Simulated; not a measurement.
Polarisability of the beryllium ion Be+, [He] 2s1, at imaginary frequency. Calculated with a radial shooting solver on a logarithmic mesh with Libxc functionals: scalar-relativistic Kohn-Sham, LDA (Slater exchange, Perdew-Wang correlation), spin-polarised, spherical densities, finite nucleus; open shells are filled with parallel spins first; Fermi nuclear charge, rms radius 2.519 fm. Response by self-consistent Sternheimer equations with the Hartree and adiabatic LDA kernel, the relativistic mass of each level held fixed and spin-orbit coupling left out.

| w (hartree) | alpha1(iw) (bohr^3) | alpha2(iw) (bohr^5) |
|---|---|---|
| 0.00266 | 21.20 | 59.55 |
| 0.0143 | 21.03 | 59.49 |
| 0.0360 | 20.17 | 59.15 |
| 0.0697 | 17.81 | 58.08 |
| 0.118 | 13.78 | 55.51 |
| 0.186 | 9.231 | 50.48 |
| 0.280 | 5.571 | 42.32 |
| 0.413 | 3.179 | 31.69 |
| 0.605 | 1.759 | 20.76 |
| 0.892 | 0.9442 | 11.85 |
| 1.35 | 0.4877 | 5.911 |
| 2.12 | 0.2397 | 2.560 |
| 3.59 | 0.1093 | 0.9291 |
| 6.94 | 0.04075 | 0.2569 |
| 17.5 | 0.008489 | 0.04159 |

Static values: alpha1 = 21.20 bohr^3 (3.142 angstrom^3; uncoupled 25.02), alpha2 = 59.55 bohr^5, alpha3 = 506.7 bohr^7. C6 = 55.63, C8 = 1154, triple-dipole C9 = 868.4 atomic units. One-pole (London) frequency 4 C6 / (3 alpha1^2) = 0.165 hartree, against 0.526 for minus the highest occupied eigenvalue.

Cost: the run behind this took 0.12 s of wall time on one thread (processor not recorded).
